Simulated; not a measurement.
Re3+, 72 electrons, occupied as [Xe] 4f14 5d4. Calculated with a radial shooting solver on a logarithmic mesh with Libxc functionals: scalar-relativistic Kohn-Sham, PW91, spin-polarised, spherical densities, point nucleus; open shells are filled with parallel spins first (spin-orbit coupling, left out, can overturn this in heavy ions).

Radial electron density D(r) = 4 pi r^2 rho(r):

| r (bohr) | D(r) (e/bohr) | spin D(r) |
|---|---|---|
| 0.00324 | 41.77 | -0.000516 |
| 0.003742 | 49.25 | -0.000605 |
| 0.004322 | 57.41 | -0.000700 |
| 0.004991 | 66.02 | -0.000799 |
| 0.005764 | 74.78 | -0.000900 |
| 0.006657 | 83.24 | -0.001000 |
| 0.007688 | 90.86 | -0.00110 |
| 0.008878 | 97.03 | -0.00119 |
| 0.01025 | 101.2 | -0.00129 |
| 0.01184 | 102.9 | -0.00140 |
| 0.01368 | 102.1 | -0.00155 |
| 0.01579 | 99.26 | -0.00173 |
| 0.01824 | 95.38 | -0.00193 |
| 0.0209 | 92.23 | -0.00206 |
| 0.02413 | 91.26 | -0.00186 |
| 0.02787 | 94.35 | -0.000777 |
| 0.03219 | 102.2 | 0.00222 |
| 0.03717 | 113.9 | 0.00879 |
| 0.04293 | 126.5 | 0.0213 |
| 0.04958 | 136.0 | 0.0425 |
| 0.05726 | 138.5 | 0.0748 |
| 0.06613 | 132.7 | 0.119 |
| 0.07637 | 121.2 | 0.171 |
| 0.0882 | 110.4 | 0.221 |
| 0.1019 | 106.8 | 0.254 |
| 0.1176 | 112.5 | 0.252 |
| 0.1359 | 122.6 | 0.200 |
| 0.1569 | 127.1 | 0.108 |
| 0.1812 | 118.4 | 0.00897 |
| 0.2076 | 99.36 | -0.0378 |
| 0.2398 | 77.76 | 0.0117 |
| 0.2769 | 66.39 | 0.170 |
| 0.3198 | 68.52 | 0.369 |
| 0.3693 | 76.31 | 0.488 |
| 0.4265 | 78.34 | 0.428 |
| 0.4926 | 69.50 | 0.207 |
| 0.5688 | 53.53 | -0.0209 |
| 0.657 | 37.80 | -0.0331 |
| 0.7587 | 26.90 | 0.327 |
| 0.8762 | 20.86 | 1.05 |
| 1.012 | 17.22 | 1.92 |
| 1.169 | 13.92 | 2.66 |
| 1.35 | 10.37 | 2.99 |
| 1.559 | 6.994 | 2.85 |
| 1.8 | 4.280 | 2.32 |
| 2.062 | 2.479 | 1.67 |
| 2.382 | 1.272 | 1.01 |
| 2.751 | 0.5858 | 0.518 |
| 3.177 | 0.2357 | 0.223 |
| 3.669 | 0.08088 | 0.0791 |
| 4.237 | 0.02258 | 0.0224 |
| 4.893 | 0.004619 | 0.00461 |
| 5.651 | 0.0006644 | 0.000664 |

D(r) has 4 maxima, at r = 0.0121, 0.0555, 0.154, 0.410 bohr, and minima at 0.0234, 0.100, 0.288 bohr, inside which lie 1.90, 11.07, 29.85 electrons.

The run behind this took 0.42 s (wall time) on one thread (processor not recorded).
